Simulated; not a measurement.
Reactions of CH2BFO, SMILES `O=CBF`.

Calculated with an electronic-structure code (gas phase, PBE0-D4/def2-TZVP geometries, no zero-point term in ΔE). CCSD(T)/CBS adds triple-zeta CCSD(T) − MP2 to the extrapolated MP2 energy (def2 sets, frozen cores). This one scheme is used for every species. DFT in def2-TZVPP. Elements past krypton have def2 core potentials. For In outer-core shells are correlated without core-valence functions, which leaves a few kJ/mol of doubt a bond. Each species was taken in one conformer, which may not be the lowest.

```csv
reaction,PBE0-D4 (eV)
`O=CBF` + HCl → `O=CBCl` + H–F,0.42
`O=CBF` + `OC(F)(F)F` → `FBOC(F)(F)F` + `C=O`,-1.43
`O=CBF` + `CCN[SiH3]` → `FBN[SiH3]` + `CCC=O`,-2.21
`O=CBF` + `[OH][InH2]` → `FB[O][InH2]` + `C=O`,-1.90
`O=CBF` + `O[SiH2]S` → `O[SiH2]SBF` + `C=O`,-0.95
`O=CBF` + `FCS` → `FBSCF` + `C=O`,-0.97
`O=CBF` + `CC(=O)O` → `CC(=O)OBF` + `C=O`,-1.26
`O=CBF` + H₂ → `BF` + `C=O`,-0.29
`O=CBF` + `OC=S` → `O=COC=S` + `BF`,-0.26
`O=CBF` + CH₄ → `CBC=O` + H–F,1.32
```

Problem. Give the CCSD(T)/CBS values in the same order. (Best estimate.)

Solution. The calculation gave: 0.45, -1.45, -2.18, -1.93, -0.90, -0.92, -1.30, -0.29, -0.22, 1.37 eV.

Largest T1 diagnostic: 0.018, for `O=COC=S`.

Wall times of runs on species here (2 to 13 atoms): PBE0-D4/def2-TZVPP single point (24 runs), 0.05 to 10 s each; PBE0-D4/def2-TZVP vibrational analysis (23 runs), 0.15 s to 5.1 min each. They ran on 2 to 4 threads of various AMD EPYC, Arm Neoverse and Intel Xeon processors (where recorded). Some hosts were shared, so the times are rough. The program was a development build.
